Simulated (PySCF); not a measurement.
# Spectroscopy problems

- shieldings: GIAO PBE0/pcSseg-1
- coordinates at the GFN2-xTB level
- program: PySCF 2.14.0 with density-fitted response routines
- gas phase, averaged over atoms made equivalent by symmetry, fast rotation or ring inversion, one conformer, relativity neglected

δ = σ(ref) − σ, references computed at the same level: $^{1}$H and $^{13}$C against TMS. Where no couplings were computed, multiplicities follow the n + 1 count of equivalent neighbours, and m marks all less simple cases (inequivalent or close neighbours, rings, F or P nearby). Acid and N–H amide carbonyl carbons lie up to 10 ppm further downfield in solution (hydrogen bonding). Shifts are as computed. Against solution values, carbons near 30 ppm lie about +3 ppm off and those near 130 ppm about +5 ppm. Of 1211 compounds with measured shifts, 218 miss one by over three times the rms of a fit or turn the order of signals round; such compounds aren't used in these exercises. OH and NH positions are gas-phase values without hydrogen bonding to other molecules.

Task: C7H12N2O. $^{1}$H NMR (400 MHz, computed): δ 7.69 (d, 1H), 4.77 (m, 1H), 4.50 (br, 1H), 4.21 (m, 1H), 3.70 (m, 1H), 1.99 (m, 1H), 1.95 (s, 3H), 1.79 (m, 1H), 1.61 (m, 1H), 1.07 (m, 1H). $^{13}$C{$^{1}$H} NMR (computed): δ 168.9 (C), 168.5 (CH), 52.9 (CH2), 48.2 (CH), 31.2 (CH2), 25.6 (CH2), 24.2 (CH3). Identify the compound.

Result: SMILES CC(=O)N[C@@H]1C=NCCC1. Rings plus π bonds: 3 (1 ring in the answer). 7 carbon signals for 7 carbons: no two carbons are equivalent. Carbon types of the structure: 1 × C, 2 × CH, 3 × CH2, 1 × CH3, leaving 1 H on heteroatoms. δC 168.9: amide carbonyl carbon; lone-pair donation from the attached heteroatom keeps it upfield of a ketone carbonyl. δC 168.5: C=N carbon. δC 31.2, 25.6: sp3 CH2 in a ring; a saturated carbon with 2 carbon neighbours and no heteroatom attached. δH 4.21, 3.70: hydrogen on an sp3 CH2 bonded to N; its carbon carries N, hence the downfield position.

The shifts were computed for this structure.

Task: C7H10OSi. $^{1}$H NMR (300 MHz, computed): δ 4.78 (s, 1H), 3.81 (s, 3H), 2.07 (s, 6H). $^{13}$C{$^{1}$H} NMR (computed): δ 110.1 (C), 85.2 (C), 51.6 (CH3), 5.8 (CH3). Give a structure.

Result: `CC#C[SiH](C#CC)OC`. The formula gives 4 degrees of unsaturation (no ring in the answer). 4 carbon signals for 7 carbons: some carbons are equivalent by symmetry or fast rotation. Carbon types of the structure: 4 × C, 3 × CH3, leaving 1 H on heteroatoms. δC 110.1, 85.2: alkyne carbon. δC 51.6: methyl carbon bonded to O; the inductive effect lowers its shielding. δC 5.8: propargylic methyl carbon; saturated and bonded to C and H only. δH 3.81: hydrogen on a methyl carbon bonded to O; its carbon carries O, which withdraws density.

The shifts were computed for this structure.

Run times: of two timed runs behind this (PBE0/pcSseg-1 NMR shielding; inputs of 19 to 22 atoms), the shorter needed 48 s of wall time and the longer 50 s, on one thread (processor not recorded).
